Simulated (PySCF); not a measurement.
An unknown is described by computed data only.

Elements present: C, Ga, H and O. Monoisotopic mass: 146.0222 u.

* Rotational structure: rotational constants A, B, C: 2.696, 1.426, 1.102 GHz [PBE0-D3(BJ)/def2-SVP]
* Couplings: largest of the computed one-bond spin–spin couplings (means over like bonds): 13C–1H +136.7 (×4), 13C–1H +122.2 (×6), 13C–13C +32.9 (×2), 17O–13C +22.3 (×2) Hz [PBE/pcJ-1 (pcSseg-1 on Ga), spin–dipole term left out]
* UV, strongest line: among the 15 lowest singlet transitions: S4 at 7.07 eV (175 nm, f = 0.097) [TDDFT PBE0/def2-SVPD]
* Polarisability: 89.0 au [PBE0/def2-SVPD]
* 13C NMR: chemical shifts (computed TMS as zero) by class: 75.0 (2 C), 18.3 (2 C) ppm [GIAO B3LYP/pcSseg-1 (pcSseg-2 on Ga)]
* XPS: C1s 291.0 (×2), C1s 292.7 (×2), O1s 539.3 eV [ΔSCF SCAN, pcX-2 on the ionised atom, pcseg-1 elsewhere, spin-free X2C]

Gas-phase values; electronic properties from PySCF, density fitting. Levels stand in brackets. The structure is a single PBE0-D3(BJ)/def2-SVP conformer in the gas phase; no vibrational or solvent corrections. Relativistic effects, spin–orbit coupling among them, are left out (core-ionisation runs apart) although an element past zinc is present. NMR classes are plain means over equivalent atoms (diastereotopic ones count apart unless rotation or inversion swaps them), as if these changed places fast.

Problem. Which formula fits the mass and the elements?

Solution. C4H13GaO (calculated 146.0222). No other formula that holds each of these elements comes within 0.0003 u with a fitting electron parity and a possible valence count.

Problem. Propose a structure and show how it fits.

Solution. 4 carbons fall into 2 classes; from least to most shielded: carbon bonded to C, O and 2 H (75.0 ppm, 2 C), carbon bonded to C and 3 H (18.3 ppm, 2 C). The couplings run between: +136.7 Hz, carbon bonded to C, O and 2 H and its hydrogen (with 3 like pairs); +122.2 Hz, carbon bonded to C and 3 H and its hydrogen (with 5 like pairs); +32.9 Hz, carbon bonded to C, O and 2 H and carbon bonded to C and 3 H (with 1 like pair); +22.3 Hz, oxygen bonded to 2 C and Ga and carbon bonded to C, O and 2 H (with 1 like pair). The core levels belong to: C1s 291.0 eV, carbon bonded to C and 3 H; C1s 292.7 eV, carbon bonded to C, O and 2 H; O1s 539.3 eV, oxygen bonded to 2 C and Ga. One atom of each topological class was ionised and stands for its class. No core level of Ga was computed. The optimised geometry has point group C1 and is an asymmetric top. Structure: Ga(OEt2)H3 (`[H][Ga]([H])([H])<-[O](CC)CC`). Computed isomers that give other values at the same levels: `C[CH2][GaH2-][O+](C)C` (rotational constant A: 2.555 GHz; this holds for the one conformer computed). The assignments are read from this structure; whether some other isomer fits the data as well wasn't checked.

Time and hardware: 6 timed runs behind this (inputs of 19 atoms) took 88 s to 6.5 min of wall time each (median 2.9 min), on one thread of Intel Xeon at 2.5 GHz (where recorded). For example: B3LYP/pcSseg-1 Ga:pcSseg-2 NMR shielding, 88 s; PBE/pcJ-1 Ga:pcSseg-1 indirect spin-spin coupling, 2.8 min; TDDFT PBE0/def2-SVPD, 2.9 min; PBE0-D3(BJ)/def2-SVP geometry optimisation (2 runs), 3.9 to 6.5 min each. Each time covers all that its run computed. Some hosts were shared with other jobs, which can slow a run.
